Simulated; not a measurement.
All-electron atom: Th III in [Rn] 5f1 6d1.

Calculated with a radial shooting solver on a logarithmic mesh with Libxc functionals: Dirac Kohn-Sham, LDA (Slater exchange, Perdew-Wang correlation), spin-unpolarised, spherical densities, point nucleus; open shells fill j = l - 1/2 first.

Energy parts (eV):
part                       energy
total                  -721710.62
kinetic                 875143.34
electron-nucleus      -1854144.48
Hartree                 269422.76
exchange-correlation    -12132.24

Orbitals (lengths in bohr, moments of r in powers of bohr; r(90%) holds 90 % of the orbital's charge):
| orbital | occ. | eigenvalue (eV) | <r^2> | r(90%) | <r^4> | <r> | small-component weight |
|---|---|---|---|---|---|---|---|
| 1s1/2 | 2 | -109743.7 | 0.0002783 | 0.0260 | 2.199e-07 | 0.01409 | 1.21e-01 |
| 2s1/2 | 2 | -20335.50 | 0.004117 | 0.0923 | 0.00003020 | 0.05845 | 2.84e-02 |
| 2p1/2 | 2 | -19596.45 | 0.002851 | 0.0801 | 0.00001739 | 0.04747 | 2.85e-02 |
| 2p3/2 | 4 | -16165.06 | 0.004019 | 0.0933 | 0.00003173 | 0.05743 | 2.43e-02 |
| 3s1/2 | 2 | -5100.932 | 0.02664 | 0.225 | 0.001077 | 0.1521 | 9.71e-03 |
| 3p1/2 | 2 | -4765.357 | 0.02399 | 0.216 | 0.0009176 | 0.1431 | 9.67e-03 |
| 3p3/2 | 4 | -3979.523 | 0.03015 | 0.241 | 0.001423 | 0.1611 | 8.43e-03 |
| 3d3/2 | 4 | -3443.427 | 0.02269 | 0.216 | 0.0009063 | 0.1390 | 8.33e-03 |
| 3d5/2 | 6 | -3282.136 | 0.02433 | 0.223 | 0.001029 | 0.1444 | 8.01e-03 |
| 4s1/2 | 2 | -1287.320 | 0.1243 | 0.475 | 0.02220 | 0.3317 | 3.49e-03 |
| 4p1/2 | 2 | -1137.387 | 0.1244 | 0.479 | 0.02275 | 0.3304 | 3.39e-03 |
| 4p3/2 | 4 | -934.6059 | 0.1528 | 0.530 | 0.03410 | 0.3667 | 2.91e-03 |
| 4d3/2 | 4 | -694.4072 | 0.1532 | 0.541 | 0.03636 | 0.3645 | 2.71e-03 |
| 4d5/2 | 6 | -656.9156 | 0.1623 | 0.556 | 0.04073 | 0.3755 | 2.59e-03 |
| 4f5/2 | 6 | -341.4878 | 0.1590 | 0.573 | 0.04576 | 0.3677 | 2.25e-03 |
| 4f7/2 | 8 | -331.9298 | 0.1636 | 0.581 | 0.04839 | 0.3732 | 2.20e-03 |
| 5s1/2 | 2 | -290.1565 | 0.5448 | 0.987 | 0.4176 | 0.6979 | 1.10e-03 |
| 5p1/2 | 2 | -233.0151 | 0.5967 | 1.04 | 0.5105 | 0.7287 | 1.00e-03 |
| 5p3/2 | 4 | -186.3334 | 0.7350 | 1.15 | 0.7757 | 0.8090 | 8.42e-04 |
| 5d3/2 | 4 | -103.0297 | 0.9564 | 1.34 | 1.394 | 0.9171 | 6.53e-04 |
| 5d5/2 | 6 | -96.2159 | 1.018 | 1.38 | 1.583 | 0.9464 | 6.18e-04 |
| 5f5/2 | 1 | -13.9651 | 3.351 | 2.70 | 24.96 | 1.641 | 2.34e-04 |
| 5f7/2 | 0 | -13.3667 | 3.559 | 2.79 | 28.34 | 1.690 | 2.22e-04 |
| 6s1/2 | 2 | -55.8113 | 2.687 | 2.20 | 10.36 | 1.551 | 2.62e-04 |
| 6p1/2 | 2 | -39.6338 | 3.397 | 2.50 | 17.03 | 1.740 | 2.07e-04 |
| 6p3/2 | 4 | -32.0302 | 4.347 | 2.83 | 27.95 | 1.968 | 1.63e-04 |
| 6d3/2 | 1 | -14.1871 | 9.032 | 4.18 | 129.3 | 2.816 | 7.67e-05 |
| 6d5/2 | 0 | -13.5898 | 9.677 | 4.33 | 147.9 | 2.916 | 7.14e-05 |

The highest occupied level is 5f5/2 at -13.965 eV. For comparison, the ionisation energy in NIST's Atomic Spectra Database is 18.32 eV (semi-empirical). In exact Kohn-Sham theory the highest level is minus the ionisation energy, but local and semilocal functionals leave it too shallow, through self-interaction and a potential that decays too fast; potentials with the right tail come closer. Summed over all electrons, <r^2> = 62.55 bohr^2, which gives a Langevin (diamagnetic) susceptibility term of -49.5 x 10^-6 cm^3/mol.

Beside tabulated values, note that spin-unpolarised runs miss the spin-polarisation part of the exchange energy of open shells.

Time and hardware: the calculation behind this took 0.22 s on one thread (processor not recorded).
